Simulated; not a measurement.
System: Be2, charge 0, multiplicity 1. SMILES: [Be].[Be]
Geometry from a B3LYP-D3(BJ)/def2-TZVP optimisation:
```xyz
2

Be     0.0000     0.0000    -1.3100
Be     0.0000     0.0000     1.3100
```
Charge 0, spin multiplicity 1.

Parts of the frozen-core correlation energy in def2-SVP (hartree). Frozen orbitals: 2; correlated occupied orbitals by spin: 2 and 2; virtual: 14 and 14. Spin-orbit coupling is left out. Non-relativistic. The restricted reference is unstable.

| term | value |
|---|---|
| reference (HF) | -29.09820 |
| MP2 opposite-spin | [?] |
| MP2 same-spin | [?] |
| CCSD correlation | -0.09032 |
| (T) | [?] |
| FCI minus CCSD(T) | -0.00089 |
| CCSDT minus CCSD(T) | -0.00059 |
| CCSDT(Q) minus CCSD(T) | -0.00074 |
| T1 diagnostic | 0.020 |
| largest doubles amplitude | 0.244 |

### Question
What belongs in the gaps?

### Answer

- MP2 opposite-spin, value: -0.04624
- MP2 same-spin, value: -0.00315
- (T), value: -0.00134
